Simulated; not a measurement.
The numbers below are computed, except where a source is named.
Correlation energies from several functionals, in hartree. Species: Be3+ 1s1; Ce4+ [Xe]; Tm46+ [Ar] 3d5. Code: a radial shooting solver on a logarithmic mesh with Libxc functionals. Model: non-relativistic Kohn-Sham, exchange-only B88, spin-polarised, spherical densities, point nucleus. Every spin shell is full or empty, so the densities are truly spherical. Functionals are evaluated on that one density, not self-consistently.

functional        Be3+     Ce4+    Tm46+
PW92         -0.037711  -5.4014  -2.8638
VWN5         -0.037643  -5.4244  -2.8733
PZ           -0.037871  -5.4025  -2.8561
Wigner               0  -2.9145  -1.1934
PW91        -0.0080380  -3.2699  -1.4153
AM05         -0.032922  -5.0446  -2.6478
TPSS                 0  -3.0248  -1.2233
SCAN                 0  -3.0147  -1.2192
r2SCAN               0  -3.0344  -1.2309
B95                  0  -3.7463  -1.8091

Cost: 3 timed runs behind this took 0.09 to 0.31 s of wall time each, on one thread (processor not recorded).
